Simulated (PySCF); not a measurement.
Computed NMR parameters against published values

Bonds (- single, = double, # triple, : aromatic): O1-C2 1.404 Å, C2-C3 1.487 Å, C3:C4 1.365 Å, C4:C5 1.431 Å, C5:C6 1.362 Å, C6:O7 1.350 Å, O7:C3 1.357 Å. O1 carries H8; C2 carries H9, H10; C4 carries H11; C5 carries H12; C6 carries H13.

No solvent model, one computed conformer, relativity neglected, one averaged value for each set of equivalent atoms. σ from GIAO-B97-2/pcSseg-2; PBE0-D3(BJ)/def2-SVP structure; PySCF.

Reference values: estimated from measurements, as parent shift plus tabulated substituent increment (solution, not stated per compound (mostly CDCl3 or CCl4); Pretsch, Buehlmann, Badertscher, Structure Determination of Organic Compounds, 4th ed. (2009)).
| atoms | quantity | reference | computed |
| --- | --- | --- | --- |
| H13 | δ ¹H | 7.37 | 7.48 |
| H12 | δ ¹H | 6.31 | 6.50 |
| H11 | δ ¹H | 6.26 | 6.35 |

Computed shifts are σ(ref) − σ with the named reference compound (TMS for H and C) calculated as an isolated molecule at the same level.

Problem. How far are the unscaled ¹H shifts from the references?

Solution. Mean signed difference +0.13 ppm, mean absolute 0.13 ppm over 3 comparisons; the largest is +0.19 ppm at H12 (hydrogen on an aromatic CH).

3 of the 6 published NMR values on file for this molecule are compared.

The B97-2/pcSseg-2 NMR shielding run behind this (13 atoms in its input) took 40 s of wall time on one thread (processor not recorded).
